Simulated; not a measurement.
HAlClS, SMILES `[SH][Al-][Cl]` (lower singlet) (charge -1, multiplicity 1). This singlet lies 1.71 eV below the relaxed triplet at the level frozen-core CCSD(T)/aug-cc-pVTZ.

Z-matrix (Å, degrees):
```
Al
Cl 1 2.2904
S 1 2.3552 2 97.52
H 3 1.3436 1 96.11 2 0.00
```
Charge -1, spin multiplicity 1.

The restricted HF start is unstable towards unrestricted orbitals.

**Question.** Give the natural occupations of the active orbitals, the CASSCF energy and the corrected energy for the program with frozen-core SC-NEVPT2@CASSCF(2e,2o)/aug-cc-pVTZ // PBE0-D3(BJ)/def2-TZVPD.

**Answer.** 
```yaml
natural_occupations: 1.90, 0.10
CASSCF energy: -1099.7362 Ha
corrected_energy: -1100.1737 Ha
```
